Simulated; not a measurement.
The structure below was handed to an optimiser as a first guess. Cl2Ge2H2, drawn as [Cl]/[GeH]=[GeH]\[Cl].

```xyz
6

Ge     1.0535    -0.3035    -0.1226
Ge    -1.0613    -0.3281     0.0976
Cl    -2.1633     1.7419     0.2397
Cl     2.1558     1.7104    -0.2114
H      1.9468    -1.4210     0.4421
H     -1.9315    -1.3997    -0.4453
```
Charge 0, spin multiplicity 1.

Method: PBE/def2-TZVP, restricted as run.

After 11 energy evaluations the energy has fallen by 25.6 kcal/mol and the intended bonds are there. The end point (C2): minimum.

Final geometry:
```xyz
6

Ge     1.1389    -0.2411    -0.4121
Ge    -1.1397    -0.2433     0.4085
Cl    -2.2581     1.5844    -0.0017
Cl     2.2635     1.5766     0.0252
H      1.9789    -1.3442     0.3380
H     -1.9834    -1.3324    -0.3578
```

Another start of this set ends 12.2 kcal/mol lower at this level (bonds 3 Cl–Ge, 1 Ge–Ge, 2 Ge–H; C1). Bonds are judged by distance (1.2 times the sum of covalent radii, 1.32 for bridging hydrogen, 1.5 where pieces are held stiffly; atoms across a flat four-ring of two O, N, S or halogen bridges, and doubly bridged s-block atoms, are not joined).
